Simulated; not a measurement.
Input:

Input:
```yaml
crystal:
  periodic: [false, false, false]
  atoms:
    - {symbol: B, position_ang: [0.03154051, 0.00000000, -0.86289106]}
    - {symbol: N, position_ang: [-0.04724772, 0.00000000, 0.41798935]}
    - {symbol: H, position_ang: [0.17303150, 0.00000000, 1.38852984]}
basis:
  gaussian:
    orbitals: def2-TZVPD
hamiltonian:
  xc: {name: BHLYP}
total_charge: -1
output: {forces: true}
```

Question: Which total energy does the run end on?

Answer: -80.16262 Eh (BHLYP/def2-TZVPD). The basis has 83 functions.
